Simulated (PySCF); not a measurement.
# Electron correlation in Xe²⁺ (xenon, charge +2)

[Kr] 4d10 5s2 5p3 5d1, high-spin 5D determinant (an excited configuration). Calculation: PySCF 2.14, in aug-cc-pVQZ-PP with ECP28MDF (7s7p5d3f2g, 92 functions); a scalar-relativistic core potential. Frozen: 4s2 4p6 4d10; 6 electrons correlated.

| level | correlation energy (mhartree) |
| --- | --- |
| CCSD | -100.06 |
| (T) | -3.05 |
| CCSD(T) | -103.11 |

Diagnostics: T1 = 0.0050, D1 = 0.0113, largest double amplitude 0.044.

Question: Is a single reference adequate?

Answer: Yes, within this model without spin-orbit coupling: T1 lies below 0.03 and no double amplitude reaches 0.07.
